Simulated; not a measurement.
H4Al2N, SMILES `[NH2][Al-][AlH2]` (charge -1, multiplicity 3).

Cartesian coordinates (Å):
SMILES: [NH2][Al-][AlH2]
```xyz
7

N     -1.9302    -0.3893     0.0677
Al    -0.2962    -0.9230    -0.5504
Al     1.8530     0.3092    -0.1066
H     -2.0922     0.4348     0.6284
H     -2.7993    -0.8711    -0.0983
H      2.0080     1.6802     0.7583
H      3.2568    -0.2407    -0.6990
```
Charge -1, spin multiplicity 3.

Question: Give the CASSCF energy and the corrected energy for all-electron SC-NEVPT2@CASSCF(2e,2o)/aug-cc-pVTZ // PBE0-D3(BJ)/def2-TZVPD.

Answer: 
* **CASSCF energy**: -540.6605 Ha
* **corrected energy**: -541.0424 Ha
